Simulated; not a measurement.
A thermochemical cycle in electronic energies (no zero-point or thermal terms), species as SMILES, kcal/mol. Structures are relaxed separately at B3LYP-D3(BJ)/def2-TZVP, one conformer each, not searched for the lowest. Correlated levels leave the core frozen unless marked. Open shells are spin-unrestricted. Spin-orbit coupling is left out. Non-relativistic. Basis-set limits of correlation are two-point, X^-3; Hartree-Fock from the larger set. The bracket is a focal-point correction in the basis named. Anions need diffuse functions, of which def2-TZVPD holds fewer than the aug- sets.

| step | RI-MP2/CBS(aug-cc-pV(T+d)Z,aug-cc-pV(Q+d)Z)+[CCSD(T)-MP2]/aug-cc-pV(T+d)Z | wB97X-V/def2-TZVPD |
|---|---|---|
| bond energy D: C[SiH](C)[SiH3] -> C[SiH](C)[SiH2] + H atom | 93.5 | 93.5 |
| deprotonation energy A: C[SiH](C)[SiH3] → C[SiH](C)[SiH2-] + H+ | 369.2 | 372.8 |
| ionisation of the H atom at the same level, IE | 313.7 | 314.1 |

### Question
Find the electron affinity EA, positive where the anion is bound: C[SiH](C)[SiH2] + e- → C[SiH](C)[SiH2-].

### Answer
Breaking the bond, ionising the H atom and attaching the electron to the radical add up to the deprotonation, A = D + IE - EA. At RI-MP2/CBS(aug-cc-pV(T+d)Z,aug-cc-pV(Q+d)Z)+[CCSD(T)-MP2]/aug-cc-pV(T+d)Z: EA = D + IE - A = 93.5 + 313.7 - 369.2 = 38.0. At wB97X-V/def2-TZVPD: EA = D + IE - A = 93.5 + 314.1 - 372.8 = 34.8. The functional differs from the first level by +0.0 in D, -3.2 in EA and +3.6 in A; for EA and A the gap mixes functional and basis. The site is the one shown; other sites or isomers of the anion may lie lower.
